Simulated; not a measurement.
Gas-phase electronic energies from the program, PBE0-D4/def2-TZVP geometries. CCSD(T)/CBS is the MP2 limit (def2-TZVPP, def2-QZVPP) plus CCSD(T) − MP2 in def2-TZVPP, frozen cores. Functionals use def2-TZVPP. B3LYP here is the variant with VWN-RPA as its local correlation; programs differ in this. For Ge outer-core shells are correlated without core-valence functions, which leaves a few kJ/mol of doubt a bond. Scalar relativity is left out up to krypton. Each species was taken in one conformer, which may not be the lowest.

`[OH][GeH2][CH2][SiH](O)F` → `[OH][GeH]` + `C[SiH](O)F`  (germylene formation by 1,1-elimination)

Question: Is it downhill or uphill in electronic energy at CCSD(T)/CBS, and by how much? (Best estimate.)

Answer: Computed: Uphill: ΔE = +122.0 kJ/mol.

Question: What do these levels give: PBE-D4, ωB97M-V, B2PLYP, PBE, r2SCAN, PBE0, B3LYP, HF/def2-TZVPP, SCS-MP2/def2-TZVPP, CCSD(T)/def2-TZVPP, HF/def2-QZVPP, SCS-MP2/def2-QZVPP? (Best estimate.)

Answer: The calculation gave: PBE-D4 108.0, ωB97M-V 112.5, B2PLYP 103.8, PBE 95.3, r2SCAN 122.1, PBE0 114.5, B3LYP 80.3, HF/def2-TZVPP 97.3, SCS-MP2/def2-TZVPP 127.2, CCSD(T)/def2-TZVPP 129.6, HF/def2-QZVPP 94.8, SCS-MP2/def2-QZVPP 123.2 kJ/mol.

Largest T1 diagnostic among the species: 0.016.

In def2-TZVPP, CCSD(T) changes the Hartree–Fock value by +32.2 kJ/mol (the triples alone add +3.8 kJ/mol) and MP2 changes it by +45.3 kJ/mol. From PBE to PBE0 (25 % exact exchange), in def2-TZVPP and without D4, ΔE moves by +19.1 kJ/mol. The D4 term adds +20.4 kJ/mol with B3LYP and +11.2 kJ/mol with PBE0; it sums over pairs of atoms, weighted by their polarisabilities, and B3LYP, whose exchange is more repulsive, gets the larger term.

Wall-clock times of runs on species here (4 to 13 atoms): CCSD(T)/def2-QZVPP single point, 2 s on one NVIDIA H100 GPU, with 2 threads; B97M-V/def2-TZVPP single point (2 runs), 2.8 to 6.5 s each on 2 threads; MP2/def2-QZVPP single point (2 runs), 7 to 17 s each on 2 threads, plus one NVIDIA H100 GPU for one of the runs; PBE0-D4/def2-TZVP vibrational analysis (2 runs), 14 s to 1.8 min each on 2 threads. The processor was AMD EPYC 7R13 (where recorded). Some hosts and some GPUs were shared, so the times are rough. The program was a development build.
